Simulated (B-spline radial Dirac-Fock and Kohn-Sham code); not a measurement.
# Binding energies of Sm²⁺

System: Sm²⁺ in the configuration 1s2 2s2 2p6 3s2 3p6 3d10 4s2 4p6 4d10 4f6 5s2 5p6, inside a Watson sphere of charge -2 and radius 2.7 Å (a model of the Madelung potential; inside it an electron's potential energy is raised by 10.7 eV); nuclear rms radius 5.0819 fm (A = 152).

Level of theory: multi-electron Dirac-Fock with separately optimised hole states, Breit and Lamb-shift corrections added in first order; an atomic code on a B-spline grid. Correlation energy is missing from these numbers. Energies are counted from the vacuum level.

All terms are in eV, carry their sign (relaxation lowers the binding energy) and add up to the binding energy; ⟨r⟩ is the mean radius of the orbital in the initial state.

| subshell | −ε (Koopmans) | relaxation | Breit | QED | binding energy | ⟨r⟩ (bohr) |
| --- | --- | --- | --- | --- | --- | --- |
| 1s | 47110.8 | -76.28 | -128.14 | -66.12 | 46840.3 | 0.023 |
| 2s | 7815.0 | -43.49 | -13.20 | -8.88 | 7749.4 | 0.096 |
| 2p1/2 | 7388.6 | -47.42 | -21.98 | 0.39 | 7319.6 | 0.081 |
| 2p3/2 | 6784.0 | -45.47 | -14.08 | -0.59 | 6723.9 | 0.087 |
| 3s | 1763.2 | -22.80 | -2.18 | -1.95 | 1736.2 | 0.254 |
| 3p1/2 | 1579.4 | -23.50 | -3.80 | 0.06 | 1552.1 | 0.244 |
| 3p3/2 | 1454.3 | -22.61 | -2.21 | -0.13 | 1429.4 | 0.256 |
| 3d3/2 | 1139.8 | -24.60 | -1.47 | 0.17 | 1113.9 | 0.228 |
| 3d5/2 | 1113.0 | -24.26 | -0.85 | 0.09 | 1088.0 | 0.232 |
| 4s | 374.4 | -9.31 | -0.42 | -0.44 | 364.2 | 0.579 |
| 4p1/2 | 301.9 | -8.99 | -0.73 | 0.02 | 292.2 | 0.595 |
| 4p3/2 | 274.3 | -8.40 | -0.38 | -0.02 | 265.5 | 0.622 |
| 4d3/2 | 153.6 | -7.68 | -0.16 | 0.04 | 145.8 | 0.667 |
| 4d5/2 | 148.5 | -7.47 | -0.04 | 0.02 | 141.1 | 0.677 |
| 4f | 13.57 | -4.67 | 0.10 | 0.02 | 9.01 | 0.953 |
| 5s | 55.89 | -1.26 | -0.06 | -0.07 | 54.50 | 1.436 |
| 5p1/2 | 34.05 | -1.04 | -0.09 | 0.01 | 32.93 | 1.605 |
| 5p3/2 | 30.25 | -0.88 | -0.04 | 0.00 | 29.33 | 1.692 |

For the deepest level, K (1s), the Breit terms make up -0.274 % of the binding energy, QED -0.141 % and orbital relaxation -0.163 %.

Values without a named source are computed, but for edge energies of neutral atoms, which are taken from tables.
